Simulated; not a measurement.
Reaction (redistribution): `S[SiH2][CH2][GeH3]` + `BCB` → `B[SiH2][CH2][GeH3]` + `BCS`

Calculated with an electronic-structure code (gas phase, PBE0-D4/def2-TZVP geometries, no zero-point term in ΔE). CCSD(T)/CBS is the MP2 limit (def2-TZVPP, def2-QZVPP) plus CCSD(T) − MP2 in def2-TZVPP, frozen cores. DFT in def2-TZVPP. B3LYP here is the variant with VWN-RPA as its local correlation; programs differ in this. For Ge outer-core shells are correlated without core-valence functions, which leaves a few kJ/mol of doubt a bond. Scalar relativity is left out up to krypton. Each species was taken in one conformer, which may not be the lowest.

CCSD(T)/CBS gives +164.9 kJ/mol.

(1) Another level gave +159.0 kJ/mol. Which?
A. B3LYP/def2-TZVPP
B. ωB97M-V/def2-TZVPP
C. MP2/def2-TZVPP
D. PBE0-D4/def2-TZVPP

Largest T1 diagnostic among the species: 0.011.

Results:

(1) A. B3LYP 159.0, ωB97M-V 169.0, MP2/def2-TZVPP 174.7, PBE0-D4 164.1 kJ/mol.

From PBE to PBE0 (25 % exact exchange), in def2-TZVPP and without D4, ΔE moves by +3.3 kJ/mol. The D4 term adds +4.4 kJ/mol with B3LYP and +2.4 kJ/mol with PBE0; it sums over pairs of atoms, weighted by their polarisabilities, and B3LYP, whose exchange is more repulsive, gets the larger term.

CCSD(T)/CBS has its own doubt, a few kJ/mol and more with outer-core shells, so smaller differences from it don't rank the levels.

Wall times of runs on species here (8 to 13 atoms): PBE0-D4/def2-TZVPP single point (4 runs), 1.9 to 6 s each; wB97M-V/def2-TZVPP single point (4 runs), 7 to 21 s each; PBE0-D4/def2-TZVP relaxation (4 runs), 13 to 80 s each; CCSD(T)/def2-TZVPP single point (4 runs), 20 s to 5 min each. They ran on 2 to 4 threads of Arm Neoverse V1 or Intel Xeon Platinum 8581C. The hosts were shared, so the times are rough. The program was a development build.
